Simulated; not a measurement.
Q: Neutral rutherfordium, configuration [Rn] 5f14 6d2 7s2. Calculated with a radial shooting solver on a logarithmic mesh with Libxc functionals: Dirac Kohn-Sham, PBEsol, spin-unpolarised, spherical densities, finite nucleus; open shells fill j = l - 1/2 first; Fermi nuclear charge, rms radius 5.95 fm (estimated from 0.836 A^(1/3) + 0.57 fm). Some entries of the table are withheld. Estimate them.

orbital  occ.  eigenvalue (Ry)  <r> (bohr)
1s1/2       2        -11544.60     0.01125
2s1/2       2        -2264.883     0.04626
2p1/2       2        -2198.252     0.03663
2p3/2       4        -1669.953     0.04864
3s1/2       2        -593.1953      0.1214
3p1/2       2        -561.5428      0.1130
3p3/2       4        -436.0013      0.1344
3d3/2       4        -386.2676      0.1151
3d5/2       6        -362.9385      0.1211
4s1/2       2        -161.5279      0.2613
4p1/2       2        -146.5045      0.2576
4p3/2       4        -111.8242      0.2978
4d3/2       4        -88.21113      0.2904
4d5/2       6        -82.20959      0.3016
4f5/2       6        -51.09210         (1)
4f7/2       8        -49.38659         (2)
5s1/2       2        -38.19454      0.5259
5p1/2       2        -31.80120      0.5389
5p3/2       4        -22.48646      0.6223
5d3/2       4        -13.14728      0.6730
5d5/2       6        -11.78706      0.7007
6s1/2       2         -5.58659       1.145
6p1/2       2         -3.59674       1.262
6p3/2       4         -2.09930       1.544
5f5/2       6              (3)      0.9307
5f7/2       8              (4)      0.9617
7s1/2       2         -0.41547       3.305
6d3/2       2         -0.17935         (5)
6d5/2       0         -0.11726         (6)

A: 
(1) 4f5/2 <r> (bohr): 0.2827
(2) 4f7/2 <r> (bohr): 0.2880
(3) 5f5/2 eigenvalue (Ry): -1.33791
(4) 5f7/2 eigenvalue (Ry): -1.11874
(5) 6d3/2 <r> (bohr): 2.700
(6) 6d5/2 <r> (bohr): 3.052

Run time: the calculation behind this took 0.25 s on one thread (processor not recorded).
